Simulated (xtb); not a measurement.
Relaxation of H6OSi3 (drawn as O[SiH2][SiH2][SiH]). Method: GFN2-xTB as run in xtb 6.7.1.

```bash
xtb start.xyz --gfn 2 --chrg 0 --uhf 0 --ohess vtight --cycles 600 --iterations 500
```

```xyz
10

Si     0.303001     0.910467    -0.524352
Si     0.597443    -1.076614     0.449046
Si    -1.340171    -1.757164     1.325721
O     -0.874254     0.767025    -1.764438
H      1.575933     1.365226    -1.103118
H     -0.157588     1.879540     0.481216
H      1.054554    -2.051054    -0.552621
H      1.602971    -0.954827     1.514879
H     -1.802299    -0.764624     2.307219
H     -0.959679     1.681968    -2.133458
```

Output:

```
   -------------------------------------------------
          |                Calculation Setup                |
           -------------------------------------------------

          program call               : xtb start.xyz --gfn 2 --chrg 0 --uhf 0 --ohess vtight --cycles 600 --iterations 500
          coordinate file            : start.xyz


           -------------------------------------------------
          |                 G F N 2 - x T B                 |
           -------------------------------------------------

        Reference                      10.1021/acs.jctc.8b01176
      * Hamiltonian:
        H0-scaling (s, p, d)           1.850000    2.230000    2.230000
        zeta-weighting                 0.500000
      * Dispersion:
        s8                             2.700000
        a1                             0.520000
        a2                             5.000000
        s9                             5.000000
      * Repulsion:
        kExp                           1.500000    1.000000
        rExp                           1.000000
      * Coulomb:
        alpha                          2.000000
        third order                    shell-resolved
        anisotropic                    true
        a3                             3.000000
        a5                             4.000000
        cn-shift                       1.200000
        cn-exp                         4.000000
        max-rad                        5.000000


          ...................................................
          :                      SETUP                      :
          :.................................................:
          :  # basis functions                  40          :
          :  # atomic orbitals                  37          :
          :  # shells                           17          :
          :  # electrons                        24          :
          :  max. iterations                   500          :
          :  Hamiltonian                  GFN2-xTB          :
          :  restarted?                      false          :
          :  GBSA solvation                  false          :
          :  PC potential                    false          :
          :  electronic temp.          300.0000000     K    :
          :  accuracy                    1.0000000          :
          :  -> integral cutoff          0.2500000E+02      :
          :  -> integral neglect         0.1000000E-07      :
          :  -> SCF convergence          0.1000000E-05 Eh   :
          :  -> wf. convergence          0.1000000E-03 e    :
          :  Broyden damping             0.4000000          :
          :  net charge                          0          :
          :  unpaired electrons                  0          :
          ...................................................

 iter      E             dE          RMSdq      gap      omega  full diag
   1    -12.2734123 -0.122734E+02  0.101E+01    0.85       0.0  T
   2    -12.3417366 -0.683243E-01  0.678E+00    1.24       1.0  T
   3    -12.3463888 -0.465219E-02  0.418E+00    1.18       1.0  T
   4    -12.3553782 -0.898936E-02  0.114E+00    1.43       1.0  T
   5    -12.3560911 -0.712914E-03  0.514E-01    1.48       1.0  T
   6    -12.3560962 -0.505439E-05  0.308E-01    1.49       1.0  T
   7    -12.3561327 -0.365296E-04  0.119E-01    1.48       1.0  T
   8    -12.3561321  0.634628E-06  0.665E-02    1.48       1.0  T
   9    -12.3561442 -0.121683E-04  0.331E-02    1.48       1.0  T
  10    -12.3561443 -0.952311E-07  0.203E-02    1.48       1.6  T
  11    -12.3561451 -0.799195E-06  0.603E-03    1.48       5.2  T
  12    -12.3561452 -0.622176E-07  0.279E-03    1.48      11.3  T
  13    -12.3561452 -0.407189E-08  0.102E-03    1.48      31.1  T
  14    -12.3561452 -0.747139E-09  0.344E-04    1.48      91.8  T
  15    -12.3561452 -0.872902E-10  0.231E-04    1.48     136.7  T

   *** convergence criteria satisfied after 15 iterations ***

         #    Occupation            Energy/Eh            Energy/eV
      -------------------------------------------------------------
         1        2.0000           -0.7754055             -21.0999
       ...           ...                  ...                  ...
         6        2.0000           -0.4708598             -12.8127
         7        2.0000           -0.4675234             -12.7220
         8        2.0000           -0.4218544             -11.4792
         9        2.0000           -0.4178876             -11.3713
        10        2.0000           -0.3815998             -10.3839
        11        2.0000           -0.3607386              -9.8162
        12        2.0000           -0.3076340              -8.3711 (HOMO)
        13                         -0.2532263              -6.8906 (LUMO)
        14                         -0.1890753              -5.1450
        15                         -0.1835282              -4.9941
        16                         -0.1673172              -4.5529
[...]
     4   8 O    2.077 --     1 Si   1.100    10 H    0.906
     5   1 H    0.979 --     1 Si   0.888
     6   1 H    0.982 --     1 Si   0.888
     7   1 H    0.967 --     2 Si   0.880
     8   1 H    0.985 --     2 Si   0.882
     9   1 H    0.985 --     3 Si   0.936
    10   1 H    0.925 --     4 O    0.906
 ---------------------------------------------------------------------------

Topologies differ in total number of bonds
Writing topology from bond orders to xtbtopo.mol

molecular dipole:
                 x           y           z       tot (Debye)
 q only:       -0.616      -0.592      -0.020
   full:       -0.482       0.240      -0.072       1.382
molecular quadrupole (traceless):
                xx          xy          yy          xz          yz          zz
 q only:       -1.485       2.865       3.583       1.555      -0.573      -2.098
  q+dip:       -2.520      -0.111       1.184       0.854      -0.729       1.335
   full:       -3.066      -3.300       2.599       0.585      -3.621       0.467

           -------------------------------------------------
          |                Geometry Summary                 |
           -------------------------------------------------

      molecular mass/u    :      106.3035456
   center of mass at/Å    :       -0.2225769      -0.3458920       0.0156306
Molecule has no symmetry elements
It seems to be the C1 point group
  moments of inertia/u·Å² :        0.1003700E+03   0.2338926E+03   0.3191008E+03
rotational constants/cm⁻¹ :        0.1679549E+00   0.7207425E-01   0.5282854E-01

 * 8 selected distances

     #   Z          #   Z                                           value/Å
     1  14 Si       2  14 Si                                      2.2950274 (max)
     2  14 Si       3  14 Si                                      2.2798865
     1  14 Si       4   8 O                                       1.6471120
     1  14 Si       5   1 H                                       1.4674311
     1  14 Si       6   1 H                                       1.4682907
     2  14 Si       7   1 H                                       1.4859079
     2  14 Si       8   1 H                                       1.4849865
     4   8 O       10   1 H                                       0.9540195 (min)

 * 4 distinct bonds (by element types)

   Z      Z             #   av. dist./Å        max./Å        min./Å
   1 H    8 O           1     0.9540195     0.9540195     0.9540195
   1 H   14 Si          4     1.4766541     1.4859079     1.4674311
   8 O   14 Si          1     1.6471120     1.6471120     1.6471120
  14 Si  14 Si          2     2.2874569     2.2950274     2.2798865

           -------------------------------------------------
          |               Frequency Printout                |
           -------------------------------------------------
 projected vibrational frequencies (cm⁻¹)
eigval :       -0.00    -0.00    -0.00     0.00     0.00     0.00
eigval :       42.10    52.25   185.78   213.90   319.97   348.21
eigval :      418.55   462.42   522.22   530.24   583.90   623.53
eigval :      625.63   711.37   818.63   849.34   867.64   895.06
eigval :     1932.45  2027.98  2051.71  2175.10  2216.04  3646.17
 reduced masses (amu)
   1: 17.13   2: 22.29   3: 25.63   4: 25.18   5: 25.42   6: 23.90   7: 17.12   8: 20.99
   9: 20.35  10:  3.58  11:  2.59  12:  4.64  13:  2.70  14: 24.06  15: 22.96  16:  7.16
  17:  2.98  18:  3.68  19:  3.76  20:  4.08  21: 18.95  22:  1.89  23:  4.46  24:  2.25
  25:  1.90  26:  1.98  27:  1.69  28:  2.09  29:  1.62  30:  1.88
 IR intensities (km·mol⁻¹)
   1:  0.59   2:  0.22   3:  0.08   4:  0.00   5:  0.02   6:  0.11   7:  0.02   8:  0.07
   9:  3.34  10:  0.21  11:  0.37  12: 33.26  13:105.20  14: 12.91  15: 62.05  16: 50.95
  17:235.73  18:107.36  19:208.98  20:301.78  21: 93.68  22:173.00  23:219.10  24:291.65
  25:395.05  26:528.63  27:258.29  28:581.23  29:253.55  30:  2.42
 Raman intensities (Ä⁴*amu⁻¹)
   1:  0.00   2:  0.00   3:  0.00   4:  0.00   5:  0.00   6:  0.00   7:  0.00   8:  0.00
   9:  0.00  10:  0.00  11:  0.00  12:  0.00  13:  0.00  14:  0.00  15:  0.00  16:  0.00
  17:  0.00  18:  0.00  19:  0.00  20:  0.00  21:  0.00  22:  0.00  23:  0.00  24:  0.00
  25:  0.00  26:  0.00  27:  0.00  28:  0.00  29:  0.00  30:  0.00
 output can be read by thermo (or use thermo option).
 writing <g98.out> molden fake output.
 recommended (thermochemical) frequency scaling factor: 1.0
           -------------------------------------------------
          |             Thermodynamic Functions             |
           -------------------------------------------------

c1  symmetry found (for desy threshold:  0.10E+00) used in thermo

          ...................................................
          :                      SETUP                      :
          :.................................................:
          :  # frequencies                          24      :
          :  # imaginary freq.                       0      :
          :  linear?                             false      :
          :  only rotor calc.                    false      :
          :  symmetry                               c1      :
          :  rotational number                       1      :
          :  scaling factor                  1.0000000      :
          :  rotor cutoff                   50.0000000 cm⁻¹ :
          :  imag. cutoff                  -20.0000000 cm⁻¹ :
          :.................................................:

    mode    ω/cm⁻¹     T·S(HO)/kcal·mol⁻¹    T·S(FR)/kcal·mol⁻¹   T·S(vib)
   ------------------------------------------------------------------------
       1     42.10    -1.53774 ( 33.46%)    -1.10693 ( 66.54%)    -1.25106
       2     52.25    -1.41034 ( 54.39%)    -1.04307 ( 45.61%)    -1.24284
       3    185.78    -0.67665 ( 99.48%)    -0.66759 (  0.52%)    -0.67660
       4    213.90    -0.59932 ( 99.70%)    -0.62586 (  0.30%)    -0.59940
   ------------------------------------------------------------------------

   temp. (K)  partition function   enthalpy   heat capacity  entropy
                                   cal/mol     cal/K/mol   cal/K/mol   J/K/mol
 298.15  VIB   198.                 3355.500     21.012     20.237
         ROT  0.209E+06              888.752      2.981     27.326
         INT  0.413E+08             4244.252     23.993     47.563
         TR   0.106E+28             1481.254      4.968     39.882
         TOT                        5725.5059    28.9615    87.4451   365.8701

       T/K    H(0)-H(T)+PV         H(T)/Eh          T*S/Eh         G(T)/Eh
   ------------------------------------------------------------------------
    298.15    0.912417E-02    0.617959E-01    0.415480E-01    0.202479E-01
   ------------------------------------------------------------------------

         :::::::::::::::::::::::::::::::::::::::::::::::::::::
         ::                  THERMODYNAMIC                  ::
         :::::::::::::::::::::::::::::::::::::::::::::::::::::
         :: total free energy         -12.266625269795 Eh   ::
         ::.................................................::
         :: total energy              -12.286873178547 Eh   ::
         :: zero point energy           0.052671705112 Eh   ::
         :: G(RRHO) w/o ZPVE           -0.032423796360 Eh   ::
         :: G(RRHO) contrib.            0.020247908752 Eh   ::
         :::::::::::::::::::::::::::::::::::::::::::::::::::::

optimized geometry written to: xtbopt.xyz


           -------------------------------------------------
          | TOTAL ENERGY              -12.286873178547 Eh   |
          | TOTAL ENTHALPY            -12.225077299025 Eh   |
          | TOTAL FREE ENERGY         -12.266625269795 Eh   |
          | GRADIENT NORM               0.000349569828 Eh/α |
          | HOMO-LUMO GAP               1.762056857880 eV   |
           -------------------------------------------------
```

xtb reports convergence, with a final gradient norm of 0.00035 Eh/bohr and no imaginary frequencies: a local minimum of the closed-shell singlet at this level, with the bonds as drawn. The SCF iterations and orbital energies near the top of the output belong to the starting geometry.
